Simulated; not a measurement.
IK (SMILES [K][I]), singlet, at a GFN2-xTB geometry (such geometries of metal compounds can be far from the true shape) (core potentials on I).

Here is a job for the program.
Input:
```yaml
crystal:
  periodic: [false, false, false]
  atoms:
    - {symbol: K, position_ang: [-0.00000000, -0.00000000, -2.32381628]}
    - {symbol: I, position_ang: [0.00000000, 0.00000000, 0.83306621]}
basis:
  gaussian:
    orbitals: def2-SVP
hamiltonian:
  xc: pbe
```

Problem. What does this run give for the total energy, number of basis functions?

Solution. 
The total energy is -897.3901 Eh and the number of basis functions is 50.
